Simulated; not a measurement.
`[CH3][AlH][O][SiH3]` + `N=CCl` → `[SiH3]/N=C/Cl` + `[CH3][AlH][OH]` at 600 K and 1 bar (ligand exchange at the Si–O bond).

Program: an electronic-structure code. Geometries: PBE0-D4/def2-TZVP. ΔE: electronic, gas phase. CBS: MP2 limit from def2 TZ/QZ plus the TZ coupled-cluster correction, frozen cores. This one scheme is used for every species. One conformer a species, not always the lowest.

| species | CCSD(T)/CBS energy (Eh) | H − E (kJ/mol) | S (J/(mol·K)) |
| --- | --- | --- | --- |
| `[CH3][AlH][O][SiH3]` | -648.63113 | 255.5 | 493.7 |
| `N=CCl` | -553.70684 | 112.3 | 300.7 |
| `[SiH3]/N=C/Cl` | -844.00397 | 171.7 | 389.4 |
| `[CH3][AlH][OH]` | -358.31021 | 194.8 | 376.4 |

H − E and S are ideal-gas, rigid-rotor, harmonic terms from PBE0-D4/def2-TZVP, for one conformer and one mirror image of each species. 1 Eh = 2625.50 kJ/mol, R = 8.31446 J/(mol·K).

Task: By hand: ΔE, ΔH, ΔS and ΔG.

Result: ΔE = (-844.00397) + (-358.31021) − (-648.63113) − (-553.70684) = 0.02379 Eh = 62.5 kJ/mol. Δ(H − E) = 171.7 + 194.8 − 255.5 − 112.3 = -1.3, so ΔH = 61.2 kJ/mol. ΔS = 389.4 + 376.4 − 493.7 − 300.7 = -28.6 J/(mol·K). ΔG = 61.2 − 600 × (-28.6)/1000 = 78.4 kJ/mol.

Task: By hand: the equilibrium constant, and the temperature at which ΔG would vanish if ΔH and ΔS stayed fixed.

Result: log₁₀ K = −ΔG/(RT ln 10) = -6.8. ΔH and −TΔS have one sign here, so there is no such temperature.

ΔH outweighs TΔS. A doubt of 5 kJ/mol in ΔE shifts log₁₀ K by 0.4 here. Other conformers and mirror images would add mixing entropy, several J/(mol·K) or more a flexible species. Modes under 60 cm⁻¹, often nearly free rotors, make the harmonic entropy too high. These are equilibria of isolated gas molecules and say nothing of rates. Largest T1 diagnostic: 0.013 (customary marks: 0.02 for closed shells, 0.045 for open ones).

Wall times of runs on species here (5 to 11 atoms): PBE0-D4/def2-TZVP relaxation (4 runs), 9.5 to 32 s each; PBE0-D4/def2-TZVP vibrational analysis (4 runs), 28 s to 3.6 min each. They ran on 2 threads of Arm Neoverse V1 or Arm Neoverse V2 (where recorded). Some hosts were shared with other jobs. The program was a development build.
